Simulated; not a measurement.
Exchange energies: the exact (Fock) value of the Kohn-Sham orbitals and density-functional approximations, as 100 (|E| - |E exact|)/|E exact|, negative where the magnitude is too small. Species: Fr+ [Rn]; S4+ [Ne] 3s2; Rg [Rn] 5f14 6d10 7s1. Method: non-relativistic Kohn-Sham, r2SCAN, spin-polarised, spherical densities, point nucleus; meta-GGA in the generalised Kohn-Sham scheme; computed with a radial shooting solver on a logarithmic mesh with Libxc functionals. Every spin shell is full or empty, so the densities are truly spherical. Functionals are evaluated on that one density, not self-consistently.

| functional | Fr+ | S4+ | Rg |
|---|---|---|---|
| exact (hartree) | -394.297 | -23.5158 | -586.990 |
| LDA | -3.72 | -8.22 | -3.31 |
| PBE | -0.39 | -0.53 | -0.36 |
| PBEsol | -1.79 | -3.57 | -1.60 |
| revPBE | -0.31 | -0.08 | -0.30 |
| RPBE | -0.28 | +0.08 | -0.27 |
| PW91 | -0.01 | -0.12 | 0.00 |
| PW86 | -0.47 | +0.57 | -0.52 |
| WC | -0.65 | -1.65 | -0.57 |
| AM05 | -3.54 | -7.13 | -3.16 |
| APBE | +0.18 | +0.64 | +0.15 |
| revTPSS | -0.94 | -0.43 | -0.91 |
| r2SCAN | -0.23 | -0.02 | -0.27 |
| Tao-Mo | -0.88 | -0.09 | -0.85 |
| TASK | -1.79 | -3.09 | -1.62 |

Timing: 3 timed runs behind this took 0.18 to 0.59 s of wall time each, on one thread (processor not recorded).
